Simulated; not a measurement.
A geometry optimisation was started from the structure below. HfCl3(OH) (intended: bonds Hf1–Cl2, Hf1–Cl3, Hf1–Cl4, Hf1–O5, O5–H6), every atom displaced at random, sigma 0.20 A.

```xyz
6

Hf     0.5408    -0.0626     0.0664
Cl     2.1908     1.0277    -0.9601
Cl     0.6013    -0.7302     2.1816
Cl    -0.3833    -1.9505    -1.1039
O     -0.8229     1.0634    -0.1690
H     -2.1268     0.6522    -0.0150
```
Charge 0, spin multiplicity 3.

Calculation: PBE0/def2-TZVP with def2 ECPs, unrestricted.

After 17 energy evaluations the energy has fallen by 176.3 kJ/mol and it ends as separated Cl3HfO + H (closest contact O5···H6 3.7 Å). The end point (C1): very flat minimum (lowest mode 2i cm⁻¹; its symmetry is not resolved).

Final geometry:
```xyz
6

Hf     0.7910    -0.0897     0.0094
Cl     2.7904     0.6030    -0.9653
Cl     1.0276    -0.6429     2.2534
Cl    -0.1431    -1.8113    -1.2516
O     -0.4574     1.4274     0.0052
H     -4.0087     0.5134    -0.0512
```

Another start of this set ends 121.0 kJ/mol lower at this level (also a triplet, with the intended bonds Hf1–Cl2, Hf1–Cl3, Hf1–Cl4, Hf1–O5, O5–H6, but with Cl2 and Cl4 drawn together almost to bonding distance; Cs). At the end point <S²> = 2.00. Spin–orbit coupling is left out, which matters for heavy atoms. The multiplicity was held at 3; other spin states were not compared. Intact HfCl3(OH) is a closed-shell d⁰ Hf(IV) compound, for which the triplet is an excited state. Which piece holds the spin is not read from the run. Distances between the pieces and their soft modes are only loosely converged. Bonds are judged by distance (1.2 times the sum of covalent radii, 1.32 for bridging hydrogen, 1.5 where pieces are held stiffly; atoms across a flat four-ring of two O, N, S or halogen bridges, and doubly bridged s-block atoms, are not joined).
